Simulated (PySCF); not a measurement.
Method: delta-SCF UKS SCAN, pcX-2 on the ionised atom, pcseg-1 elsewhere, spin-free X2C in PySCF. Geometries: PBE0-D3(BJ)/def2-SVP; isolated species, one conformer each. Values against the vacuum level.

Task: Rank by computed C 1s binding energy, lowest first.
A. Carbon in `C[N](C)[AlH2]`
B. Carbon in `ClC[SiH]1[SiH2][SiH2][SiH2]1`
C. C2 in `[CH3:1][CH2:2][GeH2:3][CH2:4][SiH3:5]`
D. C2 in `[CH3:1][C:2]([CH3:3])([CH3:4])[N+:5](=[O:6])[O-:7]`
E. Carbon in `C(#N)[BH2-][NH3+]`

Result: C (290.13 eV), E (290.94 eV), A (291.38 eV), B (291.72 eV), D (292.30 eV).

From the lowest up, the atoms are bonded to: C, 2 H and Ge (290.13); N (triple bond) and B (290.94); N and 3 H (291.38); Cl, 2 H and Si (291.72); N and 3 C (292.30).

Task: Rank by computed N 1s binding energy, lowest first.
A. Nitrogen in `CC(C)(C)[N+](=O)[O-]`
B. Nitrogen in `C[N](C)[AlH2]`
C. N4 in `[N:1]#[C:2][BH2-:3][NH3+:4]`

Result: B (403.96 eV), C (408.93 eV), A (411.37 eV).

From the lowest up, the atoms are bonded to: 2 C and Al (403.96); 3 H and B (408.93); 2 O and C (411.37).

Cost: 5 timed runs behind this (inputs of 9 to 17 atoms) needed 13 to 95 s of wall time each (median 36 s), on one thread of Intel Xeon 6975P-C (where recorded). Some hosts were shared with other jobs.
